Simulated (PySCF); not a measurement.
Structure problem from calculated spectra and properties.

Formula: C2H9BO.

| Quantity | Value |
| --- | --- |
| Rotational structure | rotational constants A, B, C: 8.804, 7.953, 4.725 GHz [PBE0-D3(BJ)/def2-SVP] |
| Polarisability | 50.5 au [wB97X-D/def2-SVPD] |
| Dipole | 4.76 D [wB97X-D/def2-SVPD] |
| 13C NMR | chemical shifts (computed TMS as zero) by class: 69.2 (2 C) ppm [GIAO KT2/pcSseg-1] |
| UV, first state | lowest singlet excitation: 7.64 eV (162 nm, f = 0.052) [TDDFT wB97X-D/def2-SVPD] |
| XPS | B1s 194.4, C1s 293.2 (×2), O1s 540.6 eV [ΔSCF SCAN, pcX-2 on the ionised atom, pcseg-1 elsewhere, spin-free X2C] |

The electronic properties come from PySCF, for the isolated species, density fitting. Levels stand in brackets. Isolated species at its PBE0-D3(BJ)/def2-SVP geometry, gas phase. NMR values are class means; diastereotopic atoms form classes of their own.

Q: What is the compound? Reason from the data.

A: 2 carbons fall into 1 class: carbon bonded to O and 3 H (69.2 ppm, 2 C). The core levels belong to: B1s 194.4 eV, boron bonded to O and 3 H; C1s 293.2 eV, carbon bonded to O and 3 H; O1s 540.6 eV, oxygen bonded to B and 2 C. The optimised geometry has point group Cs and is an asymmetric top. Structure: `[H]B([H])([H])<-O(C)C` (B(OMe2)H3). The assignments are read from this structure; whether some other isomer fits the data as well wasn't checked.

Time and hardware: 4 timed runs behind this (inputs of 13 atoms) took 28 to 47 s of wall time each, on one thread of AMD EPYC. Among them: KT2/pcSseg-1 NMR shielding, 28 s; TDDFT wB97X-D/def2-SVPD, 43 s; PBE0-D3(BJ)/def2-SVP geometry optimisation, 47 s. This isn't a like-for-like benchmark. The hosts were shared, so the times are rough.
